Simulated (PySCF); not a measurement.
# Static response to an electric field

C6H7Cl.
Geometry (GFN2-xTB, Å), atoms numbered from 1 in this order:
```xyz
14
C6H7Cl angstrom
C      1.1997   -1.6164    0.2419
C      0.2394   -0.7091    0.1552
C     -1.2478   -0.7338    0.4236
C     -1.3047    0.7533    0.0124
C      0.1847    0.6976   -0.2311
C      1.0489    1.6172   -0.6374
Cl     2.7290    1.3079   -0.8429
H      2.2212   -1.3860   -0.0046
H      0.9897   -2.6227    0.5647
H     -1.8106   -1.4085   -0.2194
H     -1.5142   -0.9314    1.4606
H     -1.6034    1.4384    0.8036
H     -1.8952    0.9616   -0.8778
H      0.7627    2.6313   -0.8708
```

Level: PBE0/def2-SVPD (PySCF), static field, nuclei fixed, core orbitals frozen in the response. The polarisability tensor in these axes (au):

```
x   100.67   4.54  -8.93
y     4.54  96.78 -12.02
z    -8.93 -12.02  61.60
```

Q: What are the eigenvalues, a third of the trace, and Δα (Δα² = ½Σ(αi − αj)² over the three pairs)?

A: Principal values 56.68, 94.28 and 108.10 au; mean 86.35 au = 12.80 Å³ = 14.24 × 10⁻⁴⁰ C²·m²/J; Δα = 46.09 au (53 % of the mean).

Q: What is the dipole moment, and where does it point?

A: (-1.91, -0.08, 0.36) D, 1.95 D in size, pointing from the negative to the positive side. Measured along this direction, the outermost atoms are Cl7 at the negative end and H10 and H11 at the positive end.

Q: Refractivity n − 1 of an ideal gas of it at 273.15 K and 1 atm, from the electronic α?

A: N = p/kT = 2.6868 × 10¹⁹ cm⁻³, so n − 1 = 2π × N × 12.80 × 10⁻²⁴ cm³ = 2160 × 10⁻⁶ at long wavelengths.

Q: Find the Langevin capture rate constant for O2+ (31.990 u) meeting this molecule (114.024 u), k = 2.342 × 10⁻⁹ cm³/s × √(α in Å³ / reduced mass in u).

A: The reduced mass is 24.98 u, so k = 1.68 × 10⁻⁹ cm³/s. The formula leaves out the permanent dipole, which adds to the capture rate.

Q: What are the principal values of the traceless quadrupole moment, Θ = ½Σq(3rr − r²1), about the centre of nuclear charge?

A: -3.78, -0.85, 4.63 D·Å. The values depend on the origin, since the dipole doesn't vanish. The electronic extent ⟨r²⟩ about the same centre is 1010 bohr², a root-mean-square distance of 2.17 Å for the 60 electrons.

Q: Give the principal axes and the span of the nuclei along them.

A: Largest value along (0.73, 0.61, -0.30), where the nuclei span 5.17 Å; middle along (-0.66, 0.75, -0.09), 4.72 Å; least along (0.17, 0.27, 0.95), 1.78 Å. The response follows the extents in order.

Geometry: GFN2-xTB; no solvent, vibrations or thermal averaging.

The TDDFT PBE0/def2-SVPD run behind this (14 atoms in its input) needed 23 s of wall time on one thread of Arm Neoverse V2, with a peak memory of 0.84 GiB. The host was shared, so the time is rough.
